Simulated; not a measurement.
Consider the substitution at a C–O bond: `CO[SiH2][SiH](O)F` + `C#C[SiH](O)F` → `C#C[SiH](F)OC` + `O[SiH2][SiH](O)F`.

Isolated molecules relaxed with PBE0-D4/def2-TZVP; ΔE leaves out vibrations. CBS: MP2 limit from def2 TZ/QZ plus the TZ coupled-cluster correction, frozen cores. DFT in def2-TZVPP. B3LYP here is the variant with VWN-RPA as its local correlation; programs differ in this. One conformer a species, not always the lowest.

```
         level  ΔE (kcal/mol)  difference from CCSD(T)/CBS
        PBE-D4           -0.7                         -0.2
     r2SCAN-D4           -0.7                         -0.2
       ωB97X-V           -0.6                         -0.1
       ωB97M-V           -0.7                         -0.2
          PBE0           -0.2                          0.3
         B3LYP            0.1                          0.6
 HF/def2-TZVPP            0.8                          1.3
MP2/def2-TZVPP           -0.4                          0.1
 HF/def2-QZVPP            0.8                          1.3
CCSD/CBS(def2)           -0.3                          0.2
   CCSD(T)/CBS           -0.5                            0
```

Largest T1 diagnostic among the species: 0.013.

In def2-TZVPP, CCSD(T) changes the Hartree–Fock value by −1.1 kcal/mol (the triples alone add −0.2 kcal/mol) and MP2 changes it by −1.1 kcal/mol.

CCSD(T)/CBS has its own doubt, a few kJ/mol and more with outer-core shells, so smaller differences from it don't rank the levels.

Wall-clock times of runs on species here (8 to 13 atoms): PBE-D4/def2-TZVPP single point (4 runs), 1.7 to 3.3 s each on 2 to 4 threads, plus one NVIDIA H100 GPU for one of the runs; PBE0-D4/def2-TZVP vibrational analysis (3 runs), 84 s to 3.2 min each on 2 to 4 threads. They ran on AMD EPYC 7R13 or Arm Neoverse V1 (where recorded). Some hosts and some GPUs were shared, so the times are rough. The program was a development build.
